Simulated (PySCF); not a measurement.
C2H3ClSi, SMILES C#C[SiH2]Cl. Heavy atoms are numbered as in [SiH2:1]([Cl:2])[C:3]#[CH:4]. Hydrogens are named by the atom that carries them.

Coordinates come from a PBE0-D3(BJ)/def2-SVP optimisation.

Method: PySCF with M06-2X/def2-TZVPD.

Mulliken values depend strongly on the basis, most of all with diffuse functions as here. Atomic charges (e), one atom of each kind:

```
atom          IAO  Mulliken  meta-Löwdin
----------  -----  --------  -----------
Si1 (SiH2)   0.88      0.41         0.75
Cl2         -0.33     -0.30   (withheld)
C3          -0.37     -0.96        -0.32
C4 (CH)     -0.16      0.65   (withheld)
H on Si1    -0.12     -0.05   (withheld)
H on C4      0.21      0.30         0.18
```

Problem. Some entries are withheld; supply them. (The exact figures need the calculation; the answer reports its results.)

Solution. 
- Cl2, meta-Löwdin: -0.30
- C4 (CH), meta-Löwdin: -0.12
- H on Si1, meta-Löwdin: -0.09
